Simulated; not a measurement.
Ideal-gas functions of `F[B]1[SiH2][O][Al]1[SH]` at 400 K and 1 bar, from a frequency run at PBE0-D4/def2-TZVP.

Molar mass 135.97 g/mol, point group Cs (symmetry number 1), electronic degeneracy 1, moments of inertia 168.579, 476.207, 638.849 u Å². Harmonic wavenumbers (cm⁻¹, unscaled): 76, 104, 138, 239, 247, 288, 313, 402, 530, 539, 607, 663, 708, 709, 834, 891, 951, 1388, 2197, 2202, 2704.

Use S(trans) = R[1.5 ln M + 2.5 ln T − 1.1517]; rotational temperatures θ = 24.2544 K / I; S(rot) = R[ln(√π/σ · √(T³/θAθBθC)) + 1.5]; for each mode x = 1.438777 ν̃/T, S = R[x/(eˣ − 1) − ln(1 − e⁻ˣ)] and H = RT x/(eˣ − 1); 1 cm⁻¹ = 0.0119627 kJ/mol; R = 8.31446 J/(mol·K).

Q: By hand: the entropy, in J/(mol·K).

A: Translation 176.2. Rotation: θ = 0.1439, 0.0509, 0.038 K, giving 126.0. Vibration, mode by mode: 19.12, 16.54, 14.22, 9.82, 9.57, 8.38, 7.75, 5.94, 4.10, 4.00, 3.30, 2.82, 2.48, 2.47, 1.73, 1.47, 1.24, 0.34, 0.03, 0.03, 0.01, in all 115.4. Electronic 0.0. Sum 417.6 J/(mol·K).

Q: By hand: H − E and G − E in kJ/mol, counted from the electronic energy.

A: Zero-point energy ½ × 16730 × 0.0119627 = 100.1; thermal vibration 24.4; translation, rotation and pV give 4 RT = 13.3. H − E = 137.8 kJ/mol, and G − E = 137.8 − 400 × 417.6/1000 = -29.2 kJ/mol.

Vibration gives 28 % of the entropy, 49.9 J/(mol·K) of it from the modes under 150 cm⁻¹: soft modes count most, and the harmonic formula is weakest for them. The sum counts one conformer and one mirror image; others add a mixing term.

Wall times of runs on this molecule (9 atoms): PBE0-D4/def2-TZVP relaxation, 28 s; PBE0-D4/def2-TZVP vibrational analysis, 2.5 min. They ran on 4 threads of Arm Neoverse V2. The hosts were shared, and the program was a development build.
